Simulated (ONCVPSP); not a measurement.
americium ONCV: all-electron and pseudo phase curves

ONCVPSP 4.0.1 input, shortened (lines: element, Z, core and valence counts, functional; n l f; lmax; l rc ep ncon nbas qcut; lloc lpopt rc5 dvloc0; l nproj debl; icmod fcfact rcfact), PBE, fully relativistic:

```
  Am 95.00   13    4        4      upf
    1    0    2.00
    2    0    2.00
    2    1    6.00
    3    0    2.00
    3    1    6.00
    3    2   10.00
    4    0    2.00
    4    1    6.00
    4    2   10.00
    4    3   14.00
    5    0    2.00
    5    1    6.00
    5    2   10.00
    5    3    7.00
    6    0    2.00
    6    1    6.00
    7    0    2.00
    3
    0    2.50    0.00    5   10    4.90
    1    2.70    0.00    5    9    4.30
    2    2.45    0.38    4    8    4.40
    3    1.80    0.00    4    8    9.20
    4    5    1.55    6.00
    0    2    3.60
    1    2    0.80
    2    2    1.70
    3    1    1.40
    3    5.25    1.15
```

Open shells are filled in proportion to 2j + 1.

In the d channel the program set the typed energies aside and used 0.050, 1.750 Ha (j = l + 1/2; the other j can differ).

The phase is arctan(r·R′/R) of the radial function R(r), unwrapped; energies in Ha, scanned from -3 to 5 Ha. A pole is an energy at which the radial function vanishes at the test radius. The pseudo phase is shifted by a multiple of π to meet the all-electron one at the reference energy, and phase errors are pseudo minus all-electron; the curves can meet again beyond the range given. Levels narrower than the energy grid can be missing from the lists of poles.

```csv
channel,radius (bohr),reference energy (Ha),"poles, all-electron","poles, pseudo",unbroken range about the reference energy with phases within 0.05 rad,phase error 1 Ha above the reference energy (rad)
s,2.54,-0.14,"-1.77, 2.39","-1.77, 2.32, 4.43",below 3.2,-0.001
p3/2,2.73,-0.75,"-0.52, 3.06","-0.52, 2.96",below 3.8,-0.000
p1/2,2.73,-1.14,"-1.03, 2.41","-1.03, 2.38",below 3.6,+0.000
d5/2,2.48,0.05,1.11,1.11,below 2.9,-0.000
d3/2,2.48,0.05,0.98,0.98,the whole range,-0.000
f7/2,1.83,-0.07,0.44,0.47,below 1.3,+0.025
f5/2,1.83,-0.11,0.37,0.39,below 1.2,+0.027
```

Phases in the s channel:

| E (Ha) | all-electron | pseudo |
| --- | --- | --- |
| -2.98 | 1.327 | 1.327 |
| -2.76 | 1.302 | 1.302 |
| -2.54 | 1.263 | 1.263 |
| -2.32 | 1.188 | 1.188 |
| -2.10 | 0.906 | 0.906 |
| -1.88 | -1.294 | -1.294 |
| -1.66 | -1.667 | -1.667 |
| -1.44 | -1.766 | -1.766 |
| -1.22 | -1.831 | -1.831 |
| -1.00 | -1.895 | -1.895 |
| -0.78 | -1.973 | -1.974 |
| -0.56 | -2.085 | -2.085 |
| -0.34 | -2.268 | -2.268 |
| -0.12 | -2.607 | -2.607 |
| 0.10 | -3.200 | -3.200 |
| 0.32 | -3.805 | -3.806 |
| 0.54 | -4.157 | -4.158 |
| 0.76 | -4.345 | -4.345 |
| 0.98 | -4.455 | -4.456 |
| 1.20 | -4.528 | -4.529 |
| 1.42 | -4.580 | -4.582 |
| 1.64 | -4.620 | -4.622 |
| 1.86 | -4.652 | -4.655 |
| 2.08 | -4.679 | -4.684 |
| 2.30 | -4.703 | -4.710 |
| 2.52 | -4.726 | -4.735 |
| 2.74 | -4.747 | -4.763 |
| 2.96 | -4.769 | -4.795 |
| 3.18 | -4.793 | -4.838 |
| 3.40 | -4.819 | -4.915 |
| 3.62 | -4.851 | -5.152 |
| 3.84 | -4.891 | -7.071 |
| 4.06 | -4.946 | -7.690 |
| 4.28 | -5.032 | -7.809 |
| 4.50 | -5.184 | -7.870 |
| 4.72 | -5.519 | -7.916 |
| 4.94 | -6.301 | -7.961 |

Time and hardware: the ONCVPSP run behind this needed 9.1 s of wall time on one thread (processor not recorded).
